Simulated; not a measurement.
All-electron atom: the nitrogen ion N4+ in [He] 2s1. Method: non-relativistic Kohn-Sham, r2SCAN, spin-polarised, spherical densities, point nucleus; open shells are filled with parallel spins first; meta-GGA in the generalised Kohn-Sham scheme; computed with a radial shooting solver on a logarithmic mesh with Libxc functionals.

Local quantities along the radius. ELF = 1/(1 + alpha^2) is the electron localisation function; alpha = (tau - tau_W)/tau_unif compares the Pauli kinetic energy density with that of the uniform gas (summed over spins); r v_xc is r times the local exchange-correlation potential of spin up (hartree bohr, multiplicative part alone).

r (bohr),ELF,alpha,r v_xc
0.01181,1.000,2.891e-06,-0.1078
0.013,1.000,3.572e-06,-0.1152
0.01431,1.000,4.422e-06,-0.1232
0.01575,1.000,5.485e-06,-0.1320
0.01747,1.000,6.947e-06,-0.1423
0.01923,1.000,8.663e-06,-0.1527
0.02117,1.000,0.00001084,-0.1638
0.02349,1.000,0.00001386,-0.1770
0.02586,1.000,0.00001745,-0.1901
0.02846,1.000,0.00002207,-0.2041
0.03158,1.000,0.00002859,-0.2205
0.03477,1.000,0.00003650,-0.2366
0.03827,1.000,0.00004684,-0.2539
0.04212,1.000,0.00006045,-0.2721
0.04674,1.000,0.00008028,-0.2931
0.05145,1.000,0.0001051,-0.3134
0.05664,1.000,0.0001386,-0.3347
0.06284,1.000,0.0001890,-0.3587
0.06917,1.000,0.0002540,-0.3816
0.07614,1.000,0.0003451,-0.4049
0.08449,1.000,0.0004873,-0.4306
0.093,1.000,0.0006792,-0.4542
0.1024,1.000,0.0009600,-0.4776
0.1127,1.000,0.001378,-0.5003
0.125,1.000,0.002080,-0.5237
0.1376,1.000,0.003102,-0.5438
0.1515,1.000,0.004727,-0.5620
0.1681,1.000,0.007659,-0.5794
0.1851,1.000,0.01228,-0.5935
0.2037,1.000,0.02027,-0.6068
0.226,0.999,0.03612,-0.6244
0.2488,0.996,0.06367,-0.6525
0.2739,0.987,0.1159,-0.7003
0.3015,0.955,0.2177,-0.7023
0.3345,0.832,0.4487,-0.2130
0.3682,0.549,0.9056,-0.2475
0.4053,0.249,1.737,-0.2463
0.4497,0.096,3.069,-0.3737
0.495,0.058,4.048,-0.4169
0.5449,0.065,3.802,-0.4360
0.6046,0.149,2.390,-0.4197
0.6656,0.420,1.176,-0.7574
0.7326,0.778,0.5335,-0.5519
0.8064,0.941,0.2497,-0.6075
0.8948,0.989,0.1046,-0.6667
0.985,0.998,0.04640,-0.6782
1.084,1.000,0.02054,-0.6777
1.203,1.000,0.008452,-0.6630
1.324,1.000,0.003689,-0.6354
1.458,1.000,0.001587,-0.5938
1.617,1.000,0.0006232,-0.5324
1.78,1.000,0.0002564,-0.4584
1.96,1.000,0.0001025,-0.3622
2.157,1.000,0.00003973,-0.2319
2.394,1.000,0.00001370,-0.02540
2.635,1.000,4.947e-06,0.2593
2.9,1.000,1.721e-06,0.6137
3.218,1.000,5.137e-07,0.8283
3.543,1.000,1.500e-07,0.6510

On this mesh the ELF has minima near r = 0.50 bohr, which separate the shells.

Run time: the run behind this took 0.08 s of wall time on one thread (processor not recorded).
